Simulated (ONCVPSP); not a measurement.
# Lr: ONCV pseudisation with PBEsol, scalar-relativistic reference atom.

ONCVPSP 4.0.1 input, shortened (lines: element, Z, core and valence counts, functional; n l f; lmax; l rc ep ncon nbas qcut; lloc lpopt rc5 dvloc0; l nproj debl; icmod fcfact rcfact), PBEsol, scalar-relativistic:

```
  Lr 103.00   13    4  -116133      upf
    1    0    2.00
    2    0    2.00
    2    1    6.00
    3    0    2.00
    3    1    6.00
    3    2   10.00
    4    0    2.00
    4    1    6.00
    4    2   10.00
    4    3   14.00
    5    0    2.00
    5    1    6.00
    5    2   10.00
    5    3   14.00
    6    0    2.00
    6    1    6.00
    7    0    1.00
    3
    0    1.80    0.00    4    8    5.30
    1    2.40    0.00    4    7    6.60
    2    2.45    0.31    5    9    3.70
    3    1.05    0.00    3    8   13.30
    4    5    0.80    3.00
    0    2    1.30
    1    2    0.80
    2    2    1.10
    3    2    1.10
    3    4.00    1.10
```

In the p channel the program set the typed energies aside and used -1.701, 0.050 Ha. In the d channel the program set the typed energies aside and used 0.050, 1.150 Ha.

What the tests gave:

| Item | Value |
| --- | --- |
| Cutoffs needed | 79 Ha and 90 Ha (the cutoffs (Ha) at which the residual kinetic energy of the hardest occupied pseudo-wave falls to 1 and 0.1 mHa per electron) |
| Ghost test | ghosts flagged at negative energy: s at -555.3 eV, p at -290.0 eV, d at -21.5 eV (a further GHOST(-) flag falls on a real empty level of the atom); GHOST(+) flagged for s at 130.0 eV; a true bound ghost makes a file unfit for plane-wave use |
| Configuration tests | 1 of 4 tests not solved or not reliable |
| rms error of d²Exc/dni dnj | 4.18 mHa without and 2.62 mHa with the model core |

Generation and tests took about 6.1 s on one core of a shared server CPU.
